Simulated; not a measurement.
Reaction (hydrogenolysis of a C–F bond): `FC#C[SeH]` + H₂ → `C#C[SeH]` + H–F

Isolated molecules relaxed with PBE0-D4/def2-TZVP; ΔE leaves out vibrations. CCSD(T)/CBS adds triple-zeta CCSD(T) − MP2 to the extrapolated MP2 energy (def2 sets, frozen cores). This one scheme is used for every species. DFT in def2-TZVPP. B3LYP here is the variant with VWN-RPA as its local correlation; programs differ in this. HSE06 is defined as in plane-wave codes. For Se outer-core shells are correlated without core-valence functions, which leaves a few kJ/mol of doubt a bond. Scalar relativity is left out up to krypton. Each species was taken in one conformer, which may not be the lowest.

```
             level  ΔE (kcal/mol)  difference from CCSD(T)/CBS
       LDA (SPW92)          -32.2                          8.8
            PBE-D4          -33.8                          7.2
         revPBE-D4          -33.8                          7.2
           BLYP-D4          -34.3                          6.7
         r2SCAN-D4          -35.5                          5.5
            B97M-V          -35.9                          5.1
           PBE0-D4          -36.1                          4.9
          B3LYP-D4          -36.1                          4.9
        r2SCANh-D4          -36.2                          4.8
        r2SCAN0-D4          -37.2                          3.8
          HSE06-D4          -36.1                          4.9
          BHLYP-D4          -38.2                          2.8
      CAM-B3LYP-D4          -36.2                          4.8
           ωB97X-V          -35.9                          5.1
            B2PLYP          -38.1                          2.9
          PBE-QIDH          -38.8                          2.2
               PBE          -33.9                          7.1
            revPBE          -34.3                          6.7
              BLYP          -34.6                          6.4
            r2SCAN          -35.6                          5.4
             B3LYP          -36.3                          4.7
           r2SCAN0          -37.2                          3.8
             HSE06          -36.2                          4.8
             BHLYP          -38.3                          2.7
         CAM-B3LYP          -36.4                          4.6
           LC-ωPBE          -36.0                          5.0
RPA@PBE/def2-TZVPP          -37.7                          3.3
       HF/def2-SVP          -37.1                          3.9
      MP2/def2-SVP          -34.8                          6.2
     CCSD/def2-SVP          -35.0                          6.0
     HF/def2-TZVPP          -40.2                          0.8
    MP2/def2-TZVPP          -40.9                          0.1
SCS-MP2/def2-TZVPP          -40.1                          0.9
CCSD(T)/def2-TZVPP          -39.6                          1.4
     HF/def2-QZVPP          -40.2                          0.8
    MP2/def2-QZVPP          -41.7                         -0.7
SCS-MP2/def2-QZVPP          -40.9                          0.1
      HF/CBS(def2)          -40.2                          0.8
     MP2/CBS(def2)          -42.2                         -1.2
    CCSD/CBS(def2)          -41.6                         -0.6
       CCSD(T)/CBS          -41.0                            0
```

Largest T1 diagnostic among the species: 0.012.

At CCSD(T), def2-SVP lies +6.9 kcal/mol from the extrapolated value and def2-TZVPP +1.3 kcal/mol. From BLYP to BHLYP (50 % exact exchange), in def2-TZVPP and without D4, ΔE moves by −3.7 kcal/mol.

CCSD(T)/CBS has its own doubt, a few kJ/mol and more with outer-core shells, so smaller differences from it don't rank the levels.

Wall times of runs on species here (2 to 5 atoms): CCSD(T)/def2-QZVPP single point (2 runs), 0.15 to 0.75 s each; PBE-D4/def2-TZVPP single point (4 runs), 0.1 to 2 s each; CAM-B3LYP-D4/def2-TZVPP single point (4 runs), 0.1 to 2.7 s each; r2SCAN-D4/def2-TZVPP single point (4 runs), 0.2 to 3.7 s each; B97M-V/def2-TZVPP single point (4 runs), 0.15 to 7 s each; PBE0-D4/def2-TZVP vibrational analysis (4 runs), 0.15 to 61 s each. They ran on 2 threads of AMD EPYC 7B13 or Arm Neoverse V1 (where recorded). Some hosts were shared with other jobs. The program was a development build.
